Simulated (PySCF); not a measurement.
Correlation energy of Be²⁺ (beryllium, charge +2)

1s2, closed-shell 1S. All numbers are calculated (PySCF 2.14, scalar relativity by spin-free X2C-1e, in ANO-RCC-VTZP (4s3p2d1f, 30 functions)). Frozen: nothing; 2 electrons correlated.

With two correlated electrons CCSD is exact within the correlated space (frozen core and kept virtual orbitals).

| level | correlation energy (mhartree) |
| --- | --- |
| CCSD | -37.83 |

Diagnostics: T1 = 0.00027, D1 = 0.0004, largest double amplitude 0.022.

Question: Is a single reference adequate?

Answer: Yes: T1 lies below 0.03 and no double amplitude reaches 0.07.
